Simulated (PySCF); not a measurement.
The PySCF input:
```python
from pyscf import gto, scf, dft

mol = gto.Mole()
mol.atom = '''
    Si    1.66704058   -0.21564473    0.06340929
    N     0.00000000    0.00000000    0.00000000
    Si   -1.66704058    0.21564473   -0.06340929
    H     2.07133989   -1.10699091   -1.03241083
    H     2.31973004    1.09264605   -0.08201896
    H     2.01821156   -0.81474582    1.35821990
    H    -2.29077909   -0.60334976    0.98491125
    H    -2.14890177   -0.20387251   -1.38650896
    H    -1.96960063    1.63631295    0.15780760
'''
mol.basis = '6-31g'
mol.spin = 1
mol.verbose = 4
mol.build()

mf = dft.UKS(mol)
mf.xc = 'blyp'
mf.kernel()
mf.analyze()
```

### Question
What does this run give for the HOMO energy, total energy, <S^2>, number of basis functions, nuclear repulsion energy?

### Answer

- HOMO energy = -4.99 eV
- total energy = -637.1083 Eh
- <S^2> = 0.753
- number of basis functions = 47
- nuclear repulsion energy = 144.6238 Eh

These values belong to the state on which the SCF converged, which isn't shown to be the lowest.
